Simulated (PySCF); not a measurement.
A mixed set of molecules.

All values: wB97X-D/def2-SVPD (PySCF) at PBE0-D3(BJ)/def2-SVP geometries, gas phase, one conformer each. Core orbitals are frozen in the response; Δα² is half the sum of the squared differences of the principal polarisabilities. Atoms past krypton carry effective core potentials.

(1) Rank by HOMO energy, lowest first.
A. `O[C@H]1CC=C1F`
B. `FCCC(F)(F)F`
C. `F[C@@H]1C=COC1`
D. `C[C@@H]1C=N1`

(2) Rank by dipole moment, highest first.
A. `[F:1][CH2:2][CH2:3][C:4]([F:5])([F:6])[F:7]` with F1–C2–C3–C4 179° (1,1,1,3-tetrafluoropropane)
B. `C[C@@H]1C=N1`
C. `[OH:1][C@H:2]1[CH2:3][CH:4]=[C:5]1[F:6]` with H–O1–C2–C3 -171°
D. SiIH3 (`[SiH3]I`)
E. `[F:1][C@@H:2]1[CH:3]=[CH:4][O:5][CH2:6]1` with F1–C2–C3–C4 -106°, C3–C4–O5–C6 -5°, C4–O5–C6–C2 13°, F1–C2–C6–O5 103°

(3) Rank by polarisability anisotropy Δα, highest first.
A. `[F:1][CH2:2][CH2:3][C:4]([F:5])([F:6])[F:7]` with F1–C2–C3–C4 179° (1,1,1,3-tetrafluoropropane)
B. SiIH3 (`[H][Si]([H])([H])I`)
C. `[OH:1][C@H:2]1[CH2:3][CH:4]=[C:5]1[F:6]` with H–O1–C2–C3 -171°
D. `C[C@@H]1C=N1`

Results:

(1) B (-12.03 eV), D (-9.56 eV), A (-9.23 eV), C (-8.82 eV).

(2) B (2.26 D), E (1.76 D), D (1.25 D), C (1.10 D), A (0.43 D).

(3) B (3.55 Å³), C (2.24 Å³), D (1.77 Å³), A (0.78 Å³).

All values together:

| SMILES | formula | μ (D) | HOMO (eV) | LUMO (eV) | α (Å³) | Δα (Å³) | electrons | α per electron (Å³) | ΔSCF removal energy (eV) |
| --- | --- | --- | --- | --- | --- | --- | --- | --- | --- |
| FCCC(F)(F)F | C3H4F4 | 0.43 | -12.03 | 2.31 | 6.08 | 0.78 | 58 | 0.105 | 12.79 |
| O[C@H]1CC=C1F | C4H5FO | 1.10 | -9.23 | 1.83 | 7.46 | 2.24 | 46 | 0.162 | 9.65 |
| C[C@@H]1C=N1 | C3H5N | 2.26 | -9.56 | 1.33 | 6.03 | 1.77 | 30 | 0.201 | 10.07 |
| F[C@@H]1C=COC1 | C4H5FO | 1.76 | -8.82 | 1.84 | 7.35 | 1.99 | 46 | 0.160 | 9.21 |
| [H][Si]([H])([H])I | H3ISi | 1.25 | -9.49 | 0.69 | 9.59 | 3.55 | 70 | 0.137 | 10.01 |

Conformers: `[F:1][CH2:2][CH2:3][C:4]([F:5])([F:6])[F:7]` with F1–C2–C3–C4 179°; `[OH:1][C@H:2]1[CH2:3][CH:4]=[C:5]1[F:6]` with H–O1–C2–C3 -171°; `[F:1][C@@H:2]1[CH:3]=[CH:4][O:5][CH2:6]1` with F1–C2–C3–C4 -106°, C3–C4–O5–C6 -5°, C4–O5–C6–C2 13°, F1–C2–C6–O5 103°.

Question: By how much does the ΔSCF value exceed −ε(HOMO) over the species that have both?

Answer: By 0.39 to 0.76 eV, 0.52 eV on average, over 5 species.

Cost: 5 timed runs behind this (TDDFT wB97X-D/def2-SVPD; inputs of 5 to 11 atoms) needed 4.9 to 68 s of wall time each (median 37 s), on one thread of Arm Neoverse V1 (where recorded). Some hosts were shared with other jobs.
